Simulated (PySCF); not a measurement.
# NbS(NH2)3: computed shieldings and shifts

NbS(NH2)3, H6N3NbS.

Cartesian coordinates in Å; atom numbers follow the order of the lines, from 1:
```xyz
11

Nb    0.0158    0.0006    0.4554
S     0.0614    0.0427    2.6053
N     1.8569   -0.0357   -0.2431
H     2.1066   -0.0807   -1.2285
H     2.7014   -0.0222    0.3224
N    -0.9041    1.6082   -0.2161
H    -1.3051    2.3386    0.3663
H    -1.0340    1.8452   -1.1970
N    -0.9427   -1.6081   -0.1569
H    -1.1082   -1.8607   -1.1285
H    -1.3499   -2.3134    0.4517
```

GIAO calculations in PySCF 2.14 on the PBE0-D3(BJ)/def2-SVP structure: isolated species, scalar relativity only through the core potential, equivalent atoms averaged; basis pcSseg-1 (def2-TZVP on Nb).

**Question.** Give the isotropic shieldings (ppm) with B3LYP, PBE0.

**Answer.** 
| atoms | environment | B3LYP | PBE0 |
| --- | --- | --- | --- |
| S2 | sulfur bonded to Nb | -648 | -618 |
| N3/N6/N9 | nitrogen bonded to Nb, 2 H | 108.1 | 112.2 |
| H4/H5/H7/H8/H10/H11 | hydrogen on a nitrogen bonded to Nb | 26.30 | 26.13 |
| HOMO–LUMO gap (eV) | – | 5.31 | 5.74 |

**Question.** And the chemical shifts, against references computed in the same way?

**Answer.** 
```
              atoms  nucleus, reference  B3LYP   PBE0
                 S2       $^{33}$S, CS2   1134   1113
           N3/N6/N9       $^{15}$N, NH3  155.5  153.5
H4/H5/H7/H8/H10/H11        $^{1}$H, TMS   5.08   5.14
```

**Question.** Which part of the shielding of S2 depends on the functional?

**Answer.** Diamagnetic: B3LYP 1061, PBE0 1061 ppm; paramagnetic: B3LYP -1710, PBE0 -1678 ppm. The diamagnetic part, set mainly by inner electrons, hardly moves; the paramagnetic part goes with low-lying magnetically allowed excitations and carries the spread.

Nb is described by an effective core potential, so it has no shielding of its own here; spin–orbit effects on the atoms bonded to it, which can be large, are absent, and the values of these neighbours are rough. Experimental scales use liquid or dissolved standards, which lie at an offset from isolated NH3 (liquid NH3: subtract about 20 ppm). Unscaled 15N shifts of sp2 nitrogen come out 20 to 40 ppm too high even then.

Wall times with 11 atoms in the input: B3LYP/pcSseg-1 Nb:def2-TZVP NMR shielding, 14 s; PBE0/pcSseg-1 Nb:def2-TZVP NMR shielding, 20 s. They ran on one thread of Arm Neoverse V2. The times give a sense of scale, and aren't a controlled comparison. The hosts were shared with other jobs.
